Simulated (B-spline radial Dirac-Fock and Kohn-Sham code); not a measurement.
# Relativistic shifts of the levels of Md⁸⁷⁺

System: Md⁸⁷⁺, configuration [Ne] 3s2 3p2.

Both columns are ΔSCF binding energies of the configuration average from a radial finite-basis atomic code: non-relativistic Hartree-Fock with a point nucleus, and Dirac-Fock with a finite nucleus and the Coulomb interaction alone, averaged over the two j levels with weights 2j+1.

| shell | Hartree-Fock (eV) | Dirac-Fock (eV) | shift (eV) | shift (%) |
| --- | --- | --- | --- | --- |
| 1s | 131244.2 | 155665.6 | +24421.41 | +18.61 |
| 2s | 29986.0 | 37210.0 | +7223.96 | +24.09 |
| 2p | 29415.5 | 32152.6 | +2737.06 | +9.30 |
| 3s | 12631.6 | 14906.1 | +2274.50 | +18.01 |
| 3p | 12441.1 | 13474.3 | +1033.27 | +8.31 |

Relativity binds 1s, 2s, 2p, 3s, 3p more strongly, among those listed most of all 2s in relative terms.

Values without a named source are computed, but for edge energies of neutral atoms, which are taken from tables.
